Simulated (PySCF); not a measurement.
Two-component Hartree-Fock for Ds⁷⁶⁺ (darmstadtium, charge +76)

Start: [Ar] 3d10 4s2 4p4; 4p1/2 filled at m_j = -1/2, +1/2; 4p3/2 filled at m_j = +1/2, +3/2. Calculated with PySCF 2.14 in an even-tempered Gaussian basis (15 s from 17 bohr⁻², ratio 2.8; 14 p from 22 bohr⁻², ratio 2.8; 9 d from 39 bohr⁻², ratio 2.8; 4 f from 90 bohr⁻², ratio 3): generalised Hartree-Fock with the X2C-1e Hamiltonian and a Gaussian nucleus; spin-orbit coupling (SO) screened by Boettger's factors.

```csv
spinor shell,electrons,"ε, screened SO (eV)",weight of nominal j (screened SO),"rms radius, screened SO (bohr)"
1s1/2,2,-188194.0,1.000,0.0112
2s1/2,2,-42345.4,1.000,0.0459
2p1/2,2,-41296.6,1.000,0.0375
2p3/2,4,-31516.3,1.000,0.0497
3s1/2,2,-15020.0,1.000,0.118
3p1/2,2,-14551.6,1.000,0.110
3p3/2,4,-12081.8,1.000,0.132
3d3/2,4,-11405.7,1.000,0.113
3d5/2,6,-10963.8,1.000,0.118
4s1/2,2,-7205.8,1.000,0.245
4p1/2,2,-7012.9,1.000,0.236
4p3/2,2,-6175.8,1.000,0.262
```

```csv
quantity,screened SO
E (hartree),-39398.79780
M_J,2
⟨J²⟩,6.000
⟨L²⟩,3.683
⟨S²⟩,1.718
```

Each row is a mean over spinors that exchange with the open shell spreads, by up to 28.376 eV (4s1/2).

Breit and QED terms are absent; they matter most for the inner s and p1/2 levels.

Densities and radii are taken from the X2C orbitals without a picture-change correction, which distorts them close to the nucleus.

The PySCF run behind this took 27 s of wall time on one thread of AMD EPYC 7R43. The host was shared with other jobs. Work shared with other runs, such as the integrals, isn't counted.
